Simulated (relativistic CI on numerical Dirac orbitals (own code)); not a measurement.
## Magnetism of Mt⁴⁺, 6d5, in a crystal field

Calculated by Dirac-Coulomb-Breit CI, orbitals from a KLI potential per configuration, model QED (radiative potential, 1s self-energy scaled to tabulated hydrogen-like ionisation energies), valence Slater integrals scaled by 0.75, one configuration in a parametric crystal field (own radial code).

Field parameters in Wybourne normalisation: D3d B²₀ = −7Dσ, B⁴₀ = −14Dq − 21Dτ, B⁴₃ = −14√(10/7) Dq. The field is a parameter set, without covalency.

S is read from ⟨S²⟩ = S(S + 1).

Powder χT (cm³ K mol⁻¹) by Van Vleck's formula, with temperature-independent terms:

```
                                       Field    2 K    5 K   10 K   20 K   50 K  100 K  200 K  300 K
D3d, 10Dq = 32550, Dσ = -1200, Dτ = 200 cm⁻¹  0.434  0.435  0.435  0.437  0.441  0.447  0.461  0.475
 D3d, 10Dq = 32550, Dσ = -980, Dτ = 200 cm⁻¹  0.436  0.436  0.437  0.438  0.442  0.449  0.463  0.476
 D3d, 10Dq = 32550, Dσ = -760, Dτ = 200 cm⁻¹  0.436  0.437  0.437  0.439  0.443   0.45  0.463  0.477
 D3d, 10Dq = 32550, Dσ = -550, Dτ = 200 cm⁻¹  0.436  0.437  0.438  0.439  0.443   0.45  0.463  0.477
 D3d, 10Dq = 32550, Dσ = -330, Dτ = 200 cm⁻¹  0.436  0.436  0.437  0.438  0.442  0.449  0.463  0.476
 D3d, 10Dq = 32550, Dσ = -110, Dτ = 200 cm⁻¹  0.435  0.435  0.436  0.437  0.441  0.448  0.462  0.475
  D3d, 10Dq = 32550, Dσ = 110, Dτ = 200 cm⁻¹  0.433  0.433  0.434  0.435   0.44  0.446   0.46  0.473
  D3d, 10Dq = 32550, Dσ = 330, Dτ = 200 cm⁻¹  0.431  0.431  0.432  0.433  0.437  0.444  0.458  0.471
```

(1) For D3d, 10Dq = 32550, Dσ = -760, Dτ = 200 cm⁻¹: what effective moment follows at 300 K?

## Answers

(1) μ_eff = √(8χT) = 1.95 μB. The ground level has S = 0.75; the spin-only moment for S = 1/2 is 1.73 μB. The difference comes from the orbital moment, spin-orbit mixing of terms and temperature-independent paramagnetism, all larger in this ionic model than in covalent complexes.
